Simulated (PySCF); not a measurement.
Run record: geometry optimisation, Au(pzH)(SMe) (`C[S][Au]<-[n]1ccc[nH]1`).

Computed with PBE0-D3(BJ)/def2-SVP geometry optimisation, gas phase, def2 core potentials past Kr (PySCF 2.14.0). Start geometry: GFN2-xTB. The input is one job of a driver script: a line of settings, then coordinates in Å.

Input:
```
{"job": {"xc": "PBE0", "basis": "def2-SVP", "d3": "d3bj", "grid": 1, "maxiter": 30, "shake": 0.03, "kind": "geom"}, "charge": 0, "multiplicity": 1}
Au     0.210510    -0.548110    -1.199500
N      0.138630    -0.535130     0.911860
C     -0.875960    -0.813690     1.740970
C     -0.257860    -0.676730     3.070910
C      0.952210    -0.324690     2.933190
N      1.213960    -0.204040     1.643950
H     -1.757880    -1.091190     1.413370
H     -0.866060    -0.833040     3.965350
H      1.695580    -0.080050     3.767710
H      2.085450     0.020600     1.230660
S      0.229000    -0.447560    -3.460140
C     -0.534660     1.138320    -3.901500
H     -1.655750     1.182820    -3.572280
H     -0.611520     1.199110    -4.985530
H      0.001570     1.937260    -3.515020
```

Output:
```
step   0  E = -799.30020351  max force = 0.180594
step   1  E = -799.31013451  max force = 0.089039
step   2  E = -799.33750538  max force = 0.041039
step   3  E = -799.33930780  max force = 0.032686
step   4  E = -799.34049943  max force = 0.024064
step   5  E = -799.34237560  max force = 0.004578
step   6  E = -799.34243277  max force = 0.001223
step   7  E = -799.34244646  max force = 0.000953
step   8  E = -799.34245173  max force = 0.000206
optimisation converged
```

Energies in Eh; «max force» is the largest Cartesian gradient component in Eh/bohr.

Question: How much energy does the optimisation release, in kJ/mol?

Answer: E(step 0) − E(last step) = 0.042248 Eh, which is 110.9 kJ/mol.

Question: Give the first gradient maximum in eV/Å.

Answer: With 1 Eh/bohr = 51.422 eV/Å, 9.287 eV/Å.

Main results: final energy -799.34245 Eh after 8 steps; dipole 8.23 D.

Question: Give the final coordinates.

Answer: 0.067 Å rms from the input after alignment:
```
atom  x, y, z in Å
Au1    0.1533   -0.4489   -1.1755
N2     0.1419   -0.5135    0.9165
C3    -0.8220   -0.8232    1.7803
C4    -0.3469   -0.7126    3.0976
C5     0.9723   -0.3154    2.9659
N6     1.2146   -0.2100    1.6467
H7    -1.8053   -1.1105    1.4144
H8    -0.8905   -0.8976    4.0199
H9     1.7420   -0.1038    3.7042
H10    2.0731    0.0505    1.1758
S11    0.2204   -0.4580   -3.4409
C12   -0.5529    1.1234   -3.9187
H13   -1.5960    1.1947   -3.5802
H14   -0.5449    1.1576   -5.0185
H15    0.0079    1.9912   -3.5436
```

On Arm Neoverse V1, one thread, shared host, this took 2.5 min of wall time and 0.73 GiB of memory at its peak.
Labels such as C1 count atoms from 1, the log's own numbers from 0.
